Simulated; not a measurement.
Values are calculated unless marked as measured or tabulated.
Mc, configuration [Rn] 5f14 6d10 7s2 7p3 (a chosen configuration; the ground configuration is not known).

Code: a radial shooting solver on a logarithmic mesh with Libxc functionals. Model: non-relativistic Kohn-Sham, LDA (Slater exchange, Perdew-Wang correlation), spin-polarised, spherical densities, point nucleus; open shells are filled with parallel spins first (spin-orbit coupling, left out, can overturn this in heavy ions); relativity is left out, which matters for an element this heavy.

Energy parts (eV):
total: -1185775.84
kinetic: 1185521.47
electron-nucleus: -2808429.15
Hartree: 453804.07
exchange-correlation: -16672.24

Orbitals (lengths in bohr, moments of r in powers of bohr; <r^-3> diverges for s and p1/2; r(max) is where P^2 peaks):
\begin{tabular}{lrrrr}
orbital & occ. & eigenvalue (eV) & r(max) & <r^-3> \\ \hline
1s up & 1 & -159593.2 & 0.008728 & - \\
1s down & 1 & -159593.2 & 0.008728 & - \\
2s up & 1 & -28982.27 & 0.04695 & - \\
2s down & 1 & -28982.26 & 0.04695 & - \\
2p up & 3 & -28248.34 & 0.03622 & 56400 \\
2p down & 3 & -28248.32 & 0.03622 & 56400 \\
3s up & 1 & -7890.274 & 0.1252 & - \\
3s down & 1 & -7890.263 & 0.1252 & - \\
3p up & 3 & -7512.037 & 0.1168 & 13370 \\
3p down & 3 & -7512.024 & 0.1168 & 13370 \\
3d up & 5 & -6802.403 & 0.09014 & 2491 \\
3d down & 5 & -6802.390 & 0.09014 & 2491 \\
4s up & 1 & -2269.261 & 0.2656 & - \\
4s down & 1 & -2269.242 & 0.2656 & - \\
4p up & 3 & -2081.077 & 0.2608 & 3834 \\
4p down & 3 & -2081.058 & 0.2608 & 3834 \\
4d up & 5 & -1726.152 & 0.2466 & 675.0 \\
4d down & 5 & -1726.133 & 0.2466 & 675.0 \\
4f up & 7 & -1224.831 & 0.2010 & 193.7 \\
4f down & 7 & -1224.814 & 0.2010 & 193.7 \\
5s up & 1 & -577.6603 & 0.5158 & - \\
5s down & 1 & -577.6263 & 0.5158 & - \\
5p up & 3 & -493.9119 & 0.5225 & 1110 \\
5p down & 3 & -493.8762 & 0.5225 & 1111 \\
5d up & 5 & -340.7056 & 0.5360 & 176.9 \\
5d down & 5 & -340.6659 & 0.5360 & 176.9 \\
5f up & 7 & -141.8594 & 0.5615 & 39.99 \\
5f down & 7 & -141.8101 & 0.5615 & 40.00 \\
6s up & 1 & -105.0435 & 1.019 & - \\
6s down & 1 & -104.9450 & 1.020 & - \\
6p up & 3 & -75.7194 & 1.074 & 237.6 \\
6p down & 3 & -75.6028 & 1.074 & 237.9 \\
6d up & 5 & -28.3292 & 1.237 & 27.00 \\
6d down & 5 & -28.0678 & 1.236 & 27.30 \\
7s up & 1 & -10.8334 & 2.371 & - \\
7s down & 1 & -9.5732 & 2.343 & - \\
7p up & 3 & -5.1442 & 2.798 & 21.51 \\
7p down & 0 & -3.8655 & 2.786 & 20.98 \\
\end{tabular}

The highest occupied level is 7p up at -5.144 eV. Summed over all electrons, <r^2> = 104.4 bohr^2, which gives a Langevin (diamagnetic) susceptibility term of -82.7 x 10^-6 cm^3/mol. The density falls to 0.001 e/bohr^3 at r = 5.09 bohr.

Cost: the run behind this needed 0.27 s on one thread (processor not recorded).
